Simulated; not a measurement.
Q: The mean radii <r> (bohr) of the occupied orbitals of an atom or ion are listed with their occupations. All-electron calculation, scalar-relativistic Kohn-Sham, LDA (Slater exchange, Perdew-Zunger correlation), spin-polarised, spherical densities, finite nucleus; Fermi nuclear charge, rms radius of each element as measured or else 0.836 A^(1/3) + 0.57 fm. Program: a radial shooting solver on a logarithmic mesh with Libxc functionals.

| orbital | occ. | <r> |
|---|---|---|
| 1s down | 1 | 0.01106 |
| 1s up | 1 | 0.01106 |
| 2s up | 1 | 0.04638 |
| 2s down | 1 | 0.04638 |
| 2p up | 3 | 0.04521 |
| 2p down | 3 | 0.04521 |
| 3s up | 1 | 0.1203 |
| 3s down | 1 | 0.1203 |
| 3p up | 3 | 0.1279 |
| 3p down | 3 | 0.1279 |
| 3d up | 5 | 0.1173 |
| 3d down | 5 | 0.1173 |
| 4s up | 1 | 0.2574 |
| 4s down | 1 | 0.2574 |
| 4p up | 3 | 0.2837 |
| 4p down | 3 | 0.2837 |
| 4d up | 5 | 0.2929 |
| 4d down | 5 | 0.2929 |
| 4f up | 7 | 0.2806 |
| 4f down | 7 | 0.2806 |
| 5s up | 1 | 0.5151 |
| 5s down | 1 | 0.5151 |
| 5p up | 3 | 0.5892 |
| 5p down | 3 | 0.5892 |
| 5d up | 5 | 0.6746 |
| 5d down | 5 | 0.6745 |
| 6s up | 1 | 1.106 |
| 6s down | 1 | 1.105 |
| 6p up | 3 | 1.385 |
| 6p down | 3 | 1.381 |
| 5f up | 7 | 0.8930 |
| 5f down | 7 | 0.8906 |
| 6d up | 1 | 1.947 |

Name the element and its charge. Open shells, if any, are filled with parallel spins first.

A: Z = 105, dubnium, charge +4: Db4+ in [Rn] 5f14 6d1. The 1s radius gives Z: for a bare nucleus <r> = (2 gamma + 1)/(2Z) with gamma = sqrt(1 - (Z/c)^2), 0.01088 bohr for Z = 105, and screening makes it slightly larger (0.01106 here). The occupations add up to 101, and the charge is Z minus that.

The calculation behind this took 0.41 s of wall time on one thread of Arm Neoverse V1. The host was shared, so the time is rough.
